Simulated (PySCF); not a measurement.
H5AlN2 (SMILES [NH2][AlH][NH2]), singlet, at a GFN2-xTB geometry (such geometries of metal compounds can be far from the true shape); M062X/6-31G, IEF-PCM(acetonitrile) (PySCF).

Input for PySCF:
```python
from pyscf import gto, scf, dft, solvent

mol = gto.Mole()
mol.atom = '''
    Al   -0.240331   -0.221203   -0.295113
    H    -1.073518   -0.988079   -1.318220
    N    -0.001157    1.517206   -0.584774
    H    -0.368515    2.023853   -1.380776
    H     0.508379    2.171846   -0.003963
    N     0.404869   -1.145625    1.080510
    H     0.983426   -0.798771    1.835816
    H     0.248544   -2.134275    1.233458
'''
mol.basis = '6-31g'
mol.charge = 0
mol.spin = 0
mol.verbose = 4
mol.build()

mf = dft.RKS(mol)
mf.xc = 'm062x'
mf = mf.PCM()
mf.with_solvent.method = 'IEF-PCM'
mf.with_solvent.eps = 35.688
mf.kernel()
```

Predict the main parts of the log of this PySCF run.


```
PySCF version 2.14.0

[INPUT] verbose = 4
[INPUT] num. atoms = 8
[INPUT] num. electrons = 32
[INPUT] charge = 0
[INPUT] spin (= nelec alpha-beta = 2S) = 0
[INPUT] symmetry False subgroup None
[INPUT] Mole.unit = angstrom
[INPUT] Symbol           X                Y                Z      unit          X                Y                Z       unit  Magmom
[INPUT]  1 Al    -0.240331000000  -0.221203000000  -0.295113000000 AA   -0.454159769243  -0.418013087932  -0.557682745799 Bohr   0.0
[INPUT]  2 H     -1.073518000000  -0.988079000000  -1.318220000000 AA   -2.028655009791  -1.867198699434  -2.491074771924 Bohr   0.0
[INPUT]  3 N     -0.001157000000   1.517206000000  -0.584774000000 AA   -0.002186413126   2.867103814547  -1.105062704766 Bohr   0.0
[INPUT]  4 H     -0.368515000000   2.023853000000  -1.380776000000 AA   -0.696392422794   3.824527886379  -2.609288479372 Bohr   0.0
[INPUT]  5 H      0.508379000000   2.171846000000  -0.003963000000 AA    0.960697077480   4.104194124732  -0.007488984632 Bohr   0.0
[INPUT]  6 N      0.404869000000  -1.145625000000   1.080510000000 AA    0.765091526327  -2.164917491455   2.041867974854 Bohr   0.0
[INPUT]  7 H      0.983426000000  -0.798771000000   1.835816000000 AA    1.858405803777  -1.509458426245   3.469189455095 Bohr   0.0
[INPUT]  8 H      0.248544000000  -2.134275000000   1.233458000000 AA    0.469680089904  -4.033195224506   2.330897806154 Bohr   0.0

nuclear repulsion = 100.760874294524
number of shells = 27
number of NR pGTOs = 110
number of NR cGTOs = 41
basis = 6-31g
ecp = {}

******** <class 'pyscf.solvent._attach_solvent.PCMRKS'> ********
method = PCMRKS
initial guess = minao
damping factor = 0
level_shift factor = 0
DIIS = <class 'pyscf.scf.diis.CDIIS'>
diis_start_cycle = 1
diis_space = 8
diis_damp = 0
SCF conv_tol = 1e-09
SCF conv_tol_grad = None
SCF max_cycles = 50
direct_scf = True
direct_scf_tol = 1e-13
XC library pyscf.dft.libxc version 7.1.2
    S. Lehtola, C. Steigemann, M. J. T. Oliveira, and M. A. L. Marques,  SoftwareX 7, 1–5 (2018)
XC functionals = m062x
    Y. Zhao and D. G. Truhlar,  Theor. Chem. Acc. 120, 215 (2008)
    Y. Zhao and D. G. Truhlar,  Theor. Chem. Acc. 120, 215 (2008)
radial grids:
    Treutler-Ahlrichs [JCP 102, 346 (1995); DOI:10.1063/1.469408] (M4) radial grids

becke partition: Becke, JCP 88, 2547 (1988); DOI:10.1063/1.454033
pruning grids: <function nwchem_prune>
grids dens level: 3
symmetrized grids: False
atomic radii adjust function: <function treutler_atomic_radii_adjust>
small_rho_cutoff = 0
******** <class 'pyscf.solvent.pcm.PCM'> (In testing) ********

WARN: PCM is an experimental feature. It is still in testing.
Features and APIs may be changed in the future.

lebedev_order = 29 (302 grids per sphere)
eps = 35.688
frozen = False
Set gradient conv threshold to 3.16228e-05
Initial guess from minao.
tot grids = 96024
PCM E_diel = -0.000582706360332647
Solvent Energy = -0.000582706360332647
init E= -354.878539322052
  HOMO = -0.299515313870542  LUMO = -0.00843094029967451  gap/eV = 7.92081
PCM E_diel = -0.0106580255918277
Solvent Energy = -0.0106580255918277
cycle= 1 E= -354.819339655677  delta_E= 0.0592  |g|= 0.476  |ddm|= 2.35
  HOMO = -0.219833156889687  LUMO = 0.066592958151849  gap/eV = 7.79405
PCM E_diel = -0.00874344045721487
Solvent Energy = -0.00874344045721487
cycle= 2 E= -354.812747810608  delta_E= 0.00659  |g|= 0.52  |ddm|= 0.651
  HOMO = -0.296278820726173  LUMO = 0.0479726712192543  gap/eV = 9.36756
PCM E_diel = -0.0095546860473773
Solvent Energy = -0.0095546860473773
cycle= 3 E= -354.87170970896  delta_E= -0.059  |g|= 0.0205  |ddm|= 0.344
  HOMO = -0.292918924529481  LUMO = 0.0494015863840014  gap/eV = 9.31502
PCM E_diel = -0.00966740792404346
Solvent Energy = -0.00966740792404346
cycle= 4 E= -354.871881639796  delta_E= -0.000172  |g|= 0.00283  |ddm|= 0.0332
  HOMO = -0.292759203236733  LUMO = 0.0497031136338408  gap/eV = 9.31887
PCM E_diel = -0.00970587386084506
Solvent Energy = -0.00970587386084506
cycle= 5 E= -354.871886336392  delta_E= -4.7e-06  |g|= 0.000479  |ddm|= 0.00636
  HOMO = -0.292819726613001  LUMO = 0.0496134859796609  gap/eV = 9.31808
PCM E_diel = -0.00971432438717343
Solvent Energy = -0.00971432438717343
cycle= 6 E= -354.871886494557  delta_E= -1.58e-07  |g|= 7.93e-05  |ddm|= 0.00111
  HOMO = -0.292815497489718  LUMO = 0.0496205163516672  gap/eV = 9.31816
PCM E_diel = -0.00971558673227505
Solvent Energy = -0.00971558673227505
cycle= 7 E= -354.871886499635  delta_E= -5.08e-09  |g|= 2.84e-05  |ddm|= 0.000229
  HOMO = -0.292814791070878  LUMO = 0.0496215789326682  gap/eV = 9.31817
PCM E_diel = -0.00971565689816891
Solvent Energy = -0.00971565689816891
cycle= 8 E= -354.871886499835  delta_E= -2e-10  |g|= 1.54e-05  |ddm|= 3.69e-05
  HOMO = -0.292814682251447  LUMO = 0.0496218748909456  gap/eV = 9.31817
PCM E_diel = -0.00971566362497473
Solvent Energy = -0.00971566362497473
Extra cycle  E= -354.871886499821  delta_E= 1.4e-11  |g|= 1.87e-05  |ddm|= 2.39e-05
converged SCF energy = -354.871886499821
```
